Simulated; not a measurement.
The numbers below are computed, except where a source is named.
Minus the highest occupied eigenvalue as an estimate of the ionisation energy, Bi to Bi19+. The LB94 potential has the -1/r tail that LDA and GGA lack but no energy functional. Level of theory: Dirac Kohn-Sham, LB94 model potential, spin-unpolarised, spherical densities, finite nucleus; open shells fill j = l - 1/2 first; Fermi nuclear charge, rms radius 5.5211 fm (a radial shooting solver on a logarithmic mesh with Libxc functionals).

Bi: configuration [Hg] 6p3; HOMO 6p3/2; -e(HOMO) (eV) 7.768; <r> (bohr) 3.08; IE, NIST (eV) 7.286; kind exp.
Bi+: configuration [Hg] 6p2; HOMO 6p1/2; -e(HOMO) (eV) 17.978; <r> (bohr) 2.51; IE, NIST (eV) 16.703; kind exp.
Bi2+: configuration [Hg] 6p1; HOMO 6p1/2; -e(HOMO) (eV) 27.292; <r> (bohr) 2.36; IE, NIST (eV) 25.571; kind exp.
Bi3+: configuration [Hg]; HOMO 6s1/2; -e(HOMO) (eV) 47.861; <r> (bohr) 1.98; IE, NIST (eV) 45.4; kind exp.
Bi4+: configuration [Xe] 4f14 5d10 6s1; HOMO 6s1/2; -e(HOMO) (eV) 59.786; <r> (bohr) 1.91; IE, NIST (eV) 54.86; kind exp.
Bi5+: configuration [Xe] 4f14 5d10; HOMO 5d5/2; -e(HOMO) (eV) 88.935; <r> (bohr) 1.21; IE, NIST (eV) 88; kind semi-emp.
Bi6+: configuration [Xe] 4f14 5d9; HOMO 5d5/2; -e(HOMO) (eV) 106.77; <r> (bohr) 1.18; IE, NIST (eV) 103; kind theory
Bi7+: configuration [Xe] 4f14 5d8; HOMO 5d5/2; -e(HOMO) (eV) 125.32; <r> (bohr) 1.15; IE, NIST (eV) 122; kind theory
Bi8+: configuration [Xe] 4f14 5d7; HOMO 5d5/2; -e(HOMO) (eV) 144.55; <r> (bohr) 1.13; IE, NIST (eV) 143; kind theory
Bi9+: configuration [Xe] 4f14 5d6; HOMO 5d5/2; -e(HOMO) (eV) 164.42; <r> (bohr) 1.11; IE, NIST (eV) 161; kind theory
Bi10+: configuration [Xe] 4f14 5d5; HOMO 5d5/2; -e(HOMO) (eV) 184.90; <r> (bohr) 1.09; IE, NIST (eV) 183; kind theory
Bi11+: configuration [Xe] 4f14 5d4; HOMO 5d3/2; -e(HOMO) (eV) 210.28; <r> (bohr) 1.04; IE, NIST (eV) 208; kind theory
Bi12+: configuration [Xe] 4f14 5d3; HOMO 5d3/2; -e(HOMO) (eV) 232.30; <r> (bohr) 1.03; IE, NIST (eV) 229; kind theory
Bi13+: configuration [Xe] 4f14 5d2; HOMO 5d3/2; -e(HOMO) (eV) 254.87; <r> (bohr) 1.01; IE, NIST (eV) 252; kind theory
Bi14+: configuration [Xe] 4f14 5d1; HOMO 5d3/2; -e(HOMO) (eV) 278.00; <r> (bohr) 0.992; IE, NIST (eV) 273; kind semi-emp.
Bi15+: configuration [Xe] 4f14; HOMO 5p3/2; -e(HOMO) (eV) 372.96; <r> (bohr) 0.888; IE, NIST (eV) 370; kind semi-emp.
Bi16+: configuration [Kr] 4d10 4f14 5s2 5p5; HOMO 5p3/2; -e(HOMO) (eV) 399.09; <r> (bohr) 0.878; IE, NIST (eV) 409; kind theory
Bi17+: configuration [Kr] 4d10 4f14 5s2 5p4; HOMO 5p3/2; -e(HOMO) (eV) 425.67; <r> (bohr) 0.868; IE, NIST (eV) 436; kind theory
Bi18+: configuration [Kr] 4d10 4f14 5s2 5p3; HOMO 5p3/2; -e(HOMO) (eV) 452.69; <r> (bohr) 0.858; IE, NIST (eV) 464; kind theory
Bi19+: configuration [Kr] 4d10 4f14 5s2 5p2; HOMO 5p1/2; -e(HOMO) (eV) 514.44; <r> (bohr) 0.793; IE, NIST (eV) 520; kind theory

Reference values: NIST Atomic Spectra Database (exp. = measured, semi-emp. = semi-empirical, theory = theoretical value adopted there). Spin polarisation and multiplet splitting are left out.

Beside tabulated values, note that spin-unpolarised runs miss the spin-polarisation part of the exchange energy of open shells.

Timing: 20 timed runs behind this needed 0.11 to 2.9 s of wall time each (median 0.13 s), on one thread (processor not recorded).
